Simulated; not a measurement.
Start from `BN(C)CC=C` and change one atom or group to get `BN(C)C`.

PBE0-D4/def2-TZVP geometries, multiplicity 1. Each molecule was computed in one conformer, which needn't be the lowest.

| property | `BN(C)CC=C` |
| --- | --- |
| LUMO energy (ωB97M-V/def2-TZVPP) / eV | 1.80 |
| ideal-gas entropy at 298 K and 1 bar (rigid rotor, harmonic PBE0-D4/def2-TZVP) / J/(mol·K) | 343 |
| HOMO–LUMO gap (PBE/def2-TZVPP) / eV | 5.38 |
| LUMO energy (PBE/def2-TZVPP) / eV | -0.90 |
| HOMO–LUMO gap (PBE0/def2-TZVPP) / eV | 7.55 |
| HOMO–LUMO gap (ωB97M-V/def2-TZVPP) / eV | 11.58 |

(1) Give the same properties after the change, and the shifts. (Best estimate.)

Results:

(1) Computed: 
```json
{"property": "LUMO energy (ωB97M-V/def2-TZVPP) / eV", "`BN(C)C`": "1.90", "shift": "0.10"}
{"property": "ideal-gas entropy at 298 K and 1 bar (rigid rotor, harmonic PBE0-D4/def2-TZVP) / J/(mol·K)", "`BN(C)C`": "289", "shift": "-54"}
{"property": "HOMO–LUMO gap (PBE/def2-TZVPP) / eV", "`BN(C)C`": "5.46", "shift": "0.08"}
{"property": "LUMO energy (PBE/def2-TZVPP) / eV", "`BN(C)C`": "-0.76", "shift": "0.14"}
{"property": "HOMO–LUMO gap (PBE0/def2-TZVPP) / eV", "`BN(C)C`": "7.60", "shift": "0.05"}
{"property": "HOMO–LUMO gap (ωB97M-V/def2-TZVPP) / eV", "`BN(C)C`": "11.64", "shift": "0.06"}
```

The zero-point energy changes by -88.2 kJ/mol with -12 modes.

Positive LUMOs are unbound, so they and the gaps depend on the basis.

Wall times of runs on species here (12 to 16 atoms): PBE0-D4/def2-TZVPP single point (2 runs), 4.7 to 6 s each; B97M-V/def2-TZVPP single point (2 runs), 15 to 20 s each; PBE0-D4/def2-TZVP relaxation (2 runs), 36 to 60 s each; PBE0-D4/def2-TZVP vibrational analysis (2 runs), 5 to 5.9 min each. They ran on 2 to 4 threads of Arm Neoverse V1 (where recorded). Some hosts were shared, so the times are rough. The program was a development build.
